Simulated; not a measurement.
Spin states of Li2Si ([Li][Si][Li]). Each multiplicity (1, 3) was relaxed separately, from its own r2SCANh/def2-TZVP geometry; that of the singlet:

```xyz
3

Li    -2.3946    -0.0014    -0.0067
Si     0.0000     0.0001     0.0000
Li     2.3946     0.0012     0.0067
```

Charge 0. Energies are electronic, without zero-point terms. Only these multiplicities were tried. The multiplicity alone is fixed; the spatial state is the one that the search reached.

Question: What spin state does frozen-core CCSD(T)/def2-TZVP (restricted for the singlet, unrestricted otherwise) prefer here?

Answer: Triplet < singlet. The triplet lies lowest; the singlet follows 11.0 kcal/mol above it.

```json
[
 {"state": "singlet", "ΔE (kcal/mol)": "11.0", "<S²> of the reference": "0.00", "point group": "C2v", "bonding": "same bonds", "Hessian": "minimum"},
 {"state": "triplet", "ΔE (kcal/mol)": "0.0", "<S²> of the reference": "2.02", "point group": "D∞h", "bonding": "same bonds", "Hessian": "minimum"}
]
```

- singlet: Distances (Å): Li1–Si2 2.501, Si2–Li3 2.501; angles (°): Li1–Si2–Li3 87.2.
- triplet: Bonds (Å): Li1–Si2 2.395, Si2–Li3 2.395; angles (°): Li1–Si2–Li3 180.0.

Frozen core orbitals: 5, fewer than the noble-gas cores hold.
singlet: The log notes that the restricted HF determinant, a minimum among restricted ones, is lowered by spin polarisation, as is common in HF with low-lying triplets, stretched bonds or diradicals.
